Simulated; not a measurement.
Species: neutral helium. Configuration: 1s1 2p1 (not the ground configuration). All-electron calculation, scalar-relativistic Kohn-Sham, BP86, spin-polarised, spherical densities, point nucleus; open shells are filled with parallel spins first. Program: a radial shooting solver on a logarithmic mesh with Libxc functionals.

Normalised radial functions P(r) = r R(r), r in bohr:

```
   r/bohr * 2p up (the largest magnitude, 0.45, reaches the edge; | marks zero)
  0.06348 *
  0.07044 *
  0.07816 *
  0.08604 *
  0.09547 *
   0.1059 |*
   0.1175 |*
   0.1304 |*
   0.1447 |*
   0.1606 |*
   0.1782 |*
   0.1961 | *
   0.2176 | *
   0.2415 |  *
   0.2679 |  *
   0.2973 |   *
   0.3299 |   *
   0.3661 |    *
   0.4062 |     *
   0.4471 |      *
   0.4961 |       *
   0.5505 |         *
   0.6108 |           *
   0.6778 |            *
    0.752 |              *
   0.8345 |                 *
   0.9259 |                   *
    1.019 |                      *
    1.131 |                        *
    1.255 |                           *
    1.392 |                               *
    1.545 |                                  *
    1.714 |                                     *
    1.902 |                                        *
    2.111 |                                           *
    2.323 |                                              *
    2.578 |                                                 *
    2.861 |                                                   *
    3.174 |                                                     *
    3.522 |                                                      *
    3.908 |                                                      *
    4.336 |                                                     *
    4.812 |                                                  *
    5.296 |                                               *
    5.877 |                                          *
    6.521 |                                     *
    7.236 |                               *
    8.029 |                         *
    8.909 |                   *
    9.885 |              *
    10.97 |         *
    12.07 |      *
     13.4 |   *
    14.87 |  *
    16.49 | *
```

2p up: eigenvalue -1.842 eV, 0 radial nodes, <r> = 4.59 bohr, 90 % of the charge inside 7.46 bohr.

Time and hardware: the calculation behind this took 0.04 s (wall time) on one thread (processor not recorded).
